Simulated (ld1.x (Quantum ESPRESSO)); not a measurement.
# PW91 TM dataset for Mg (Z = 12), scalar-relativistic all-electron reference.

```json
{
  "Element": "Mg (Z = 12)",
  "Generator": "ld1.x (Quantum ESPRESSO) 7.5",
  "Type": "norm-conserving Troullier–Martins (Kleinman–Bylander form)",
  "Functional": "PW91",
  "Relativity": "scalar-relativistic",
  "Frozen core": "[He]",
  "Valence charge": "10",
  "Reference configuration": "2s2 2p6 3s1.75 3p0.25",
  "Partial waves": "2s (bound): rc 0.95 bohr; 2p (bound): rc 0.80 bohr",
  "Local potential": "the p channel",
  "Core correction": "a·sin(br)/r model core inside 0.55 bohr"
}
```

Occupied shells without a wave of their own: 3p, 3s. They enter only through the test configuration that unscreens the potential, and ld1.x also counts them in the model core charge.

All-electron outer shells of the reference configuration (PW91, scalar-relativistic, ld1.x):

```
shell  level (eV)  outermost node (bohr)  outermost maximum (bohr)
   1s    -1260.88                      –                      0.09
   2s      -80.46                   0.18                      0.54
   2p      -47.30                      –                      0.48
   3s       -5.01                   0.90                      2.53
   3p       -1.58                   0.95                      3.41
```

What the tests gave:

| Quantity | Value |
| --- | --- |
| Cutoffs needed | 230 Ry and over 300 Ry (the cutoffs (Ry, on a coarse ladder) from which the occupation-weighted sum of valence levels, in a spherical-Bessel basis at the reference potential, stays within 10 and 1 mRy of its value at 400 Ry) |
| Ghost test | no extra level below or beside the all-electron valence levels (s, p, d, f tested) (spherical-Bessel basis up to 400 Ry, 20 bohr box) |
| Largest excitation error | -908 meV (all-electron minus pseudo) for 2s2 2p6 3s0 3p0, out of 7 test configurations |

ld1.x takes every shell without a wave as core, so the model core holds the 3p, 3s electrons as well and exchange and correlation see them twice. This cancels in the reference configuration, but the file is broken for other ones, and its errors say nothing about a proper core correction.

Generation and tests took about 2.4 s on one core of a shared server CPU.
